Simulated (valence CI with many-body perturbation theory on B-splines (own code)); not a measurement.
## Hyperfine factors and g values of Pa IX

Calculated by valence CI with perturbative core correlation (CI+MBPT): five valence electrons over a frozen Dirac-Fock core [Xe] 4f14 5d10, radial functions for each j: 7 s, 7 p, 7 d, 7 f, 4 g, 2 h, with the one-electron correlation potential Σ1 (screened to all orders), the two-electron term Σ2, the three-electron term Σ3, Breit, model QED; selected single and double excitations, second order for the rest, scaled by the run's own slope (own B-spline code, finite nucleus).

No measured levels were compared; by estimate levels hold to about 250 cm⁻¹ or 0.2 % of their energy and the worst to 1 %, as in measured heavy ions of charge 2 to 7; those with d or f electrons hold less well. Core correlation moves these levels by up to 23000 cm⁻¹, and in measured spectra 5 to 20 % of such shifts remained as error; rates that hang on mixing are uncertain with them. Among the levels kept, up to 890 cm⁻¹ of a level comes from second order outside the variational space, and about a tenth of that is noise between levels of different J, which matters for small intervals.

A/g_I is the dipole constant over the nuclear g factor μ/I (μ in nuclear magnetons, uniformly magnetised nucleus), B/Q the quadrupole constant per barn. Both hold the static response of the core; the bare values leave it out. Large factors of s and p1/2 electrons are usually good to 5 to 10 %; those of open d and f shells near neutrality can be off by tens of per cent, and small factors of p3/2, d and f electrons come from cancelling terms and can be off by a factor of two or in sign, in half-filled shells by more. B is blank for J = 1/2, where it vanishes, and for nearly pure S terms. Energies count from the lowest level.

Levels are named by their leading jj configuration (3d3/2^4 stands for four electrons in 3d with j = 3/2), which in mixed levels can hold well under half, so a name can repeat and another be missing. Letters in brackets count levels of one name in rising energy.

```csv
Level,E (cm⁻¹),g,A/g_I (MHz),A/g_I bare,B/Q (MHz/b),B/Q bare
(6s^2 6p1/2^2 6p3/2) J=3/2,0.0,1.404,3490,2680,8940,7900
(6s^2 6p1/2 6p3/2^2) J=3/2,79108,1.433,-8810,-8750,2530,2270
(6s^2 6p1/2 6p3/2^2) J=5/2,83539,1.057,9150,8470,-1600,-1580
(5f5/2 6s^2 6p1/2^2) J=5/2,94113,0.978,8360,7850,480,249
(5f7/2 6s^2 6p1/2^2) J=7/2,99702,1.148,292,530,-2030,-2350
(6s^2 6p1/2 6p3/2^2) J=1/2,102100,0.664,68500,64200,,
(5f5/2 6s^2 6p1/2 6p3/2) J=7/2 [a],165330,0.940,8600,8080,-2990,-2890
(5f5/2 6s^2 6p1/2 6p3/2) J=5/2 [a],166890,0.921,2150,2130,-5720,-5250
(5f5/2 6s^2 6p1/2 6p3/2) J=3/2 [a],170780,0.720,1940,2190,113,-74.7
(5f5/2 6s^2 6p1/2 6p3/2) J=9/2,173800,1.104,6440,6080,2950,2210
(5f7/2 6s^2 6p1/2 6p3/2) J=7/2 [a],174200,1.201,-3010,-2630,10.2,-297
(5f7/2 6s^2 6p1/2 6p3/2) J=9/2 [a],176790,1.212,-1860,-1650,10300,8610
(5f5/2 6s^2 6p1/2 6p3/2) J=3/2 [b],177250,0.996,9950,9330,-5020,-4450
(5f7/2 6s^2 6p1/2 6p3/2) J=5/2 [a],178350,1.124,-5870,-5300,-4440,-4220
(5f5/2 6s^2 6p1/2 6p3/2) J=5/2 [b],180600,1.096,1850,1870,-1610,-1440
(5f7/2 6s^2 6p1/2 6p3/2) J=7/2 [b],183400,1.129,7570,7300,-4490,-4220
(5f7/2 6s^2 6p1/2 6p3/2) J=11/2,184640,1.173,7130,6700,6170,4870
(5f5/2 6s^2 6p1/2 6p3/2) J=1/2,187190,0.322,-22300,-19800,,
(5f5/2 6s^2 6p1/2 6p3/2) J=7/2 [b],188030,1.061,-4240,-3990,6320,5280
(5f7/2 6s^2 6p1/2 6p3/2) J=9/2 [b],189170,1.056,8170,7670,2300,1660
(6s^2 6p3/2^3) J=3/2,190580,1.215,-3230,-2690,-5440,-4870
(5f7/2 6s^2 6p1/2 6p3/2) J=5/2 [b],195620,0.972,11600,11300,2820,2230
(5f7/2 6s^2 6p1/2 6p3/2) J=3/2,196340,0.954,-10000,-9030,-900,-963
(6s^2 6p1/2^2 6d3/2) J=3/2,219720,0.806,-181,-328,17.4,-350
(6s 6p1/2^2 6p3/2^2) J=5/2,228680,1.434,33500,30800,1030,765
(6s^2 6p1/2^2 6d5/2) J=5/2,247940,1.265,15700,14500,4890,4090
(5f5/2^2 6s^2 6p1/2) J=9/2,260020,0.831,7220,6870,1050,613
(6s 6p1/2^2 6p3/2^2) J=1/2,260260,2.210,210000,195000,,
(5f5/2 6s^2 6p3/2^2) J=5/2 [a],260650,0.973,2700,2540,-6650,-5930
(6s 6p1/2^2 6p3/2^2) J=3/2,261310,1.165,-30200,-28700,-3860,-3540
(5f5/2 6s^2 6p3/2^2) J=7/2,261370,1.120,537,619,-1610,-1570
(5f5/2 6s^2 6p3/2^2) J=3/2,261980,0.794,-1650,-1540,-426,-395
(5f7/2 6s^2 6p3/2^2) J=9/2,264770,1.207,753,794,2430,1820
(5f7/2 6s^2 6p3/2^2) J=11/2,266980,1.175,1920,1880,5240,4190
(5f5/2 6s^2 6p3/2^2) J=1/2,269000,0.350,-978,-83.8,,
(5f5/2 6s^2 6p3/2^2) J=9/2,269350,1.014,2440,2250,4500,3700
(5f5/2^2 6s^2 6p1/2) J=5/2,270350,0.701,10400,9620,-569,-398
(5f5/2 5f7/2 6s^2 6p1/2) J=11/2,271280,1.018,4970,4870,639,69.2
(5f5/2 5f7/2 6s^2 6p1/2) J=7/2 [a],272350,0.943,-1890,-1620,-973,-1000
(5f5/2 5f7/2 6s^2 6p1/2) J=9/2 [a],272690,1.052,2330,2480,-373,-568
```

Take the isotope of mass number 231, with I = 3/2, μ = 1.99 μN and Q = -1.72 b. What is the hyperfine structure of (5f5/2 6s^2 6p1/2 6p3/2) J=7/2 [a]?

From the table A = 11400 MHz, B = 5140 MHz. Shifts from the centre of gravity in MHz: F = 2: -74200, F = 3: -43700, F = 4: 464, F = 5: 61100.

Time and hardware: the calculation behind this needed 15 min (wall time) on one thread of Intel Xeon at 2.3 GHz. The host was shared with other jobs.
